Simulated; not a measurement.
Results of a calculation; reference values are marked as such.
Problem. These are the eigenvalues of the occupied orbitals of an atom or ion with whole-number occupations (hartree). Code: a radial shooting solver on a logarithmic mesh with Libxc functionals. Model: scalar-relativistic Kohn-Sham, SCAN, spin-polarised, spherical densities, finite nucleus; meta-GGA in the generalised Kohn-Sham scheme; Fermi nuclear charge, rms radius of each element as measured or else 0.836 A^(1/3) + 0.57 fm.

orbital  eigenvalue
1s up     -4858.666
1s down   -4858.664
2s up     -929.2244
2s down   -929.2213
2p up     -757.0491
2p down   -757.0457
3s up     -239.5792
3s down   -239.5579
3p up     -192.2099
3p down   -192.1855
3d up     -154.2386
3d down   -154.2161
4s up     -63.60264
4s down   -63.58414
4p up     -48.11302
4p down   -48.09675
4d up     -33.59351
4d down   -33.57322
4f up     -18.68475
4f down   -18.65313
5s up     -14.87538
5s down   -14.79835
5p up      -9.99176
5p down    -9.89624
5d up      -5.10927
5d down    -4.99534
6s up      -2.56981
6s down    -2.48588
6p up      -1.44279
6p down    -1.33987
5f up      -0.71275
5f down    -0.58317
7s up      -0.51348
6f up      -0.09210

Which element is it, and in what charge state? The configuration may be excited. Open shells, if any, are filled with parallel spins first.

Solution. Z = 97, berkelium, charge +1: Bk+ in [Hg] 5f9 6p5 7s1 6f1. The list shows which subshells hold electrons but not how many an open one holds; the 1s level, -4858.7 hartree, gives Z - s = 98.6 by -(Z - s)^2/2, which with screening and relativity narrows Z to a few neighbours, and the depths of the outer levels then fix element, charge and occupations together.

The calculation behind this needed 0.23 s of wall time on one thread (processor not recorded).
